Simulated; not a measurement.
Results of a calculation; reference values are marked as such.
All-electron atom: Cn6+ in [Rn] 5f14 6d5 7s1 (not the ground configuration). Level of theory: non-relativistic Kohn-Sham, PBE, spin-polarised, spherical densities, point nucleus; open shells are filled with parallel spins first (spin-orbit coupling, left out, can overturn this in heavy ions); relativity is left out, which matters for an element this heavy (a radial shooting solver on a logarithmic mesh with Libxc functionals). Some entries of the table are withheld. Estimate them.

orbital  occ.  eigenvalue (Ry)  r(max) (bohr)
1s up       1        -11114.50       0.008959
1s down     1        -11114.50       0.008959
2s up       1        -2011.589        0.04822
2s down     1        -2011.563        0.04822
2p up       3        -1958.925        0.03723
2p down     3        -1958.905        0.03723
3s up       1        -546.2315         0.1288
3s down     1        -546.2205         0.1288
3p up       3        -519.3271         0.1202
3p down     3        -519.3169         0.1202
3d up       5        -469.0259        0.09290
3d down     5        -469.0100        0.09290
4s up       1        -158.2115         0.2739
4s down     1        -158.1964         0.2739
4p up       3        -144.9405         0.2693
4p down     3        -144.9240         0.2693
4d up       5        -119.9810         0.2551
4d down     5        -119.9610         0.2551
4f up       7        -84.78701         0.2089
4f down     7        -84.76800         0.2089
5s up       1        -43.03646         0.5355
5s down     1        -43.00196         0.5356
5p up       3        -37.21867         0.5434
5p down     3        -37.18389         0.5435
5d up       5        -26.63579         0.5601
5d down     5        -26.59744         0.5602
5f up       7        -13.07589         0.5947
5f down     7        -13.01706         0.5946
6s up       1        -11.67961          1.074
6s down     1        -11.41709          1.067
6p up       3         -9.69136          1.134
6p down     3         -9.40405          1.127
6d up       5         -6.43363          1.301
6d down     0         -6.11326          1.292
7s up       1         -4.54005            (1)
7s down     0         -4.30379            (2)

Answer. 
(1) 7s up r(max) (bohr): 2.188
(2) 7s down r(max) (bohr): 2.202

Time and hardware: the run behind this took 0.36 s (wall time) on one thread (processor not recorded).
